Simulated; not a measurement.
Effect of the nuclear size on neutral curium, [Rn] 5f7 6d1 7s2. All-electron calculation, Dirac Kohn-Sham, BLYP, spin-unpolarised, spherical densities, finite nucleus; open shells are shared between the two j in proportion to 2j + 1; Fermi nuclear charge, rms radius 5.8153 fm. Program: a radial shooting solver on a logarithmic mesh with Libxc functionals. The rms radius is varied about that value; shifts are against it.

rms radius (fm),total energy shift (eV),density at nucleus (e/bohr^3),1s1/2 shift (meV),2s1/2 shift (meV),6s1/2 shift (meV),6p1/2 shift (meV),7s1/2 shift (meV),6d5/2 shift (meV),7p1/2 (empty) shift (meV)
4.8907,-159,9.669e+06,-60800,-10700,-34.8,0.425,-2.33,1.91,0.756
5.3792,-76.4,9.109e+06,-29200,-5140,-16.7,0.201,-1.12,0.919,0.363
5.8153,0,8.674e+06,0.000,0.000,0.000,0.000,0.000,0.000,0.000
6.3096,89.2,8.241e+06,34100,6000,19.5,-0.229,1.31,-1.07,-0.423
7.054,229,7.682e+06,87300,15400,49.9,-0.573,3.34,-2.75,-1.08

Slopes of the eigenvalues against <r^2> in GHz/fm^2, as finite differences over the two radii next to the reference (eigenvalue slopes, not the field-shift constants of lines): 1s1/2 1410000, 2s1/2 248000, 6s1/2 805, 6p1/2 -9.55, 7s1/2 53.9, 6d5/2 -44.3, 7p1/2 (empty) -17.5.

Cost: 5 timed runs behind this needed 0.2 to 0.21 s of wall time each (median 0.21 s), on one thread (processor not recorded).
